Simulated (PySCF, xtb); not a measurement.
C₃H₄F₂O₂, SMILES FC1(F)COCO1. Other conformers were not sampled.

Harmonic wavenumbers (cm⁻¹) from xtb 6.7.1 with GFN2-xTB at its own minimum, in rising order: 87, 218, 328, 403, 475, 488, 634, 716, 849, 905, 980, 1019, 1071, 1073, 1097, 1120, 1146, 1189, 1202, 1271, 1303, 1436, 1468, 2830, 2913, 2994, 3019.

Q: What does PBE-D3(BJ)/def2-SVP (PySCF) give at its own minimum? (The exact figures need the calculation; the answer reports its results.)

A: 81, 245, 333, 421, 497, 512, 662, 725, 825, 916, 968, 1019, 1092, 1111, 1142, 1151, 1189, 1219, 1244, 1319, 1384, 1420, 1468, 2885, 2936, 3056, 3084. Paired by order, the mean absolute difference is 29 cm⁻¹ and the zero-point energies are 46.1 and 47.0 kcal/mol.
